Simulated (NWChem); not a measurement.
```csv
,SMILES,formula,geometry optimised at
A,[OH2]->[Au][Cl],AuH2OCl,PBE0/def2-SVP
B,[InH]([OH])[OH],InH3O2,PBE0/def2-SVP
C,Cl[SiH](Cl)Br,SiHBrCl2,PBE0/def2-SVP
D,[I][Au]<-[OH2],AuH2OI,PBE0/def2-SVP
```

Task: Rank by vertical ionisation energy (ΔSCF), lowest first, as NWChem gives it at PBE/def2-SVP; def2 core potentials past Kr. Flexible species stand in one conformer each, which need not be the lowest.

Result: D (8.44 eV), A (9.22 eV), B (9.81 eV), C (10.49 eV)
